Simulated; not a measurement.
All-electron atom: Pu39+ in [Kr] 4d10 4f9. Calculated with a radial shooting solver on a logarithmic mesh with Libxc functionals: Dirac Kohn-Sham, PBE, spin-unpolarised, spherical densities, point nucleus; open shells fill j = l - 1/2 first.

Unscreened Slater integrals over Kohn-Sham orbitals (cm^-1). Large and small components are both included.

integral,value
"F0(4f7/2,4f7/2)",638430
"F2(4f7/2,4f7/2)",338770
"F4(4f7/2,4f7/2)",221220
"F6(4f7/2,4f7/2)",161900
"F0(4f7/2,4f5/2)",642570
"F2(4f7/2,4f5/2)",340300
"F4(4f7/2,4f5/2)",222060
"G2(4f7/2,4f5/2)",336580
"G4(4f7/2,4f5/2)",219740
"G6(4f7/2,4f5/2)",160800
"F0(4f7/2,4d5/2)",610590
"F2(4f7/2,4d5/2)",304280
"F4(4f7/2,4d5/2)",197500
"G1(4f7/2,4d5/2)",315280
"G3(4f7/2,4d5/2)",216230
"G5(4f7/2,4d5/2)",158470
"F0(4f7/2,4d3/2)",619920
"F2(4f7/2,4d3/2)",310590
"G3(4f7/2,4d3/2)",222850
"G5(4f7/2,4d3/2)",162760
"F0(4f5/2,4f5/2)",646820
"F2(4f5/2,4f5/2)",341980
"F4(4f5/2,4f5/2)",223020
"F0(4f5/2,4d5/2)",614110
"F2(4f5/2,4d5/2)",304240
"F4(4f5/2,4d5/2)",196900
"G1(4f5/2,4d5/2)",311680
"G3(4f5/2,4d5/2)",213880
"G5(4f5/2,4d5/2)",156760
"F0(4f5/2,4d3/2)",623630
"F2(4f5/2,4d3/2)",310780
"G1(4f5/2,4d3/2)",327780
"G3(4f5/2,4d3/2)",223190
"F0(4d5/2,4d5/2)",595810
"F2(4d5/2,4d5/2)",303610
"F4(4d5/2,4d5/2)",206050
"F0(4d5/2,4d3/2)",604030
"F2(4d5/2,4d3/2)",306790
"G2(4d5/2,4d3/2)",304270
"G4(4d5/2,4d3/2)",206590
"F0(4d3/2,4d3/2)",612760
"F2(4d3/2,4d3/2)",310830

The calculation behind this took 0.13 s on one thread of Intel Xeon Platinum 8488C. The host was shared with other jobs, which can slow a run.
